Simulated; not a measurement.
Problem. Md46+, 55 electrons, occupied as [Kr] 4d10 4f9 (the NIST ground configuration). All-electron calculation, scalar-relativistic Kohn-Sham, r2SCAN, spin-polarised, spherical densities, finite nucleus; open shells are filled with parallel spins first (spin-orbit coupling, left out, can overturn this in heavy ions); meta-GGA in the generalised Kohn-Sham scheme; Fermi nuclear charge, rms radius 5.89 fm (estimated from 0.836 A^(1/3) + 0.57 fm). Program: a radial shooting solver on a logarithmic mesh with Libxc functionals. Some entries of the table are withheld. Estimate them.

orbital  occ.  eigenvalue (eV)  <r^2> (bohr^2)
1s down     1        -148317.5       0.0001987
1s up       1        -148317.5       0.0001987
2s up       1        -30376.59        0.002928
2s down     1        -30376.42        0.002928
2p up       3        -24685.33        0.002772
2p down     3        -24685.07        0.002772
3s up       1        -9308.359         0.01869
3s down     1        -9297.069         0.01866
3p up       3        -7752.745         0.02084
3p down     3        -7740.271         0.02080
3d up       5        -6599.197         0.01749
3d down     5        -6589.567         0.01744
4s up       1              (1)         0.08054
4s down     1              (2)         0.08077
4p up       3        -3246.509         0.09417
4p down     3        -3232.746         0.09447
4d up       5        -2794.901             (3)
4d down     5        -2780.851             (4)
4f up       7              (5)         0.08516
4f down     2              (6)         0.08573

Solution. 
(1) 4s up eigenvalue (eV): -3775.936
(2) 4s down eigenvalue (eV): -3760.457
(3) 4d up <r^2> (bohr^2): 0.09784
(4) 4d down <r^2> (bohr^2): 0.09827
(5) 4f up eigenvalue (eV): -2368.118
(6) 4f down eigenvalue (eV): -2350.771

Time and hardware: the run behind this took 0.24 s of wall time on one thread (processor not recorded).
